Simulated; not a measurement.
A structure relaxed at r2SCAN-D4/def2-SVPD, charge -1, singlet:

```xyz
9

Al    0.001   -0.001    0.001
C    -0.742   -1.600   -0.889
N    -1.186   -2.538   -1.421
C    -0.726    0.130    1.833
N    -1.154    0.207    2.915
C    -0.499    1.611   -1.024
N    -0.794    2.561   -1.632
C     1.969   -0.145    0.084
N     3.131   -0.224    0.134
```

Q: Give its formula, name or SMILES and point group.

A: [Al(CN)4]- (AlC₄N₄⁻). Point group Td (tolerance 0.1 Å).

Q: Summarise the bond lengths by kind (pairs closer than 1.2 times the sum of covalent radii, bridged metal pairs left out).

A: 4 × Al–C 1.97 to 1.98 Å; 4 × C–N 1.17 Å.

The r2SCAN-D4/def2-SVPD relaxation behind this (9 atoms in its input) took 16 s (wall time) on 4 threads of Arm Neoverse N1. The host was shared, and the program was a development build.
